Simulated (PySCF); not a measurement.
Level of theory: PBE-D3(BJ)/def2-TZVP // PBE0-D4/def2-TZVP (PySCF 2.14.0). Isolated molecules, 0 K electronic values unless said otherwise. One relaxed conformer stands for a flexible species; it need not be the lowest. Delta-SCF ions had no search for a lower state. Excitations are Tamm–Dancoff values on a coarser integration grid. The basis has no diffuse functions, so Rydberg states are missing or too high.

Reference species (SMILES): `O[SiH2]C=S` (H–O–Si–C torsion 0°, O–Si–C–S torsion 0°) (neutral, multiplicity 1).

```json
{
  "HOMO": "-5.70 eV",
  "vertical ionisation energy (Delta-SCF)": "8.95 eV",
  "LUMO": "-3.93 eV",
  "T1 excitation (TDA)": "1.44 eV"
}
```

After one change: the HOMO drops by 0.82 eV; the vertical ionisation energy (Delta-SCF) increases by 0.49 eV; the LUMO increases by 2.76 eV; the T1 excitation (TDA) increases by 3.38 eV.

Problem. Name the change that produced these shifts. The new species is one of these.
A) `CC(C)[SiH2]O` (C–C–Si–O torsion -179°, C–Si–O–H torsion -78°)
B) `C[SiH2]O` (C–Si–O–H torsion 70°)
C) `CC#C[SiH2]O`
D) `C#C[SiH2]O`

Solution. C, `CC#C[SiH2]O`
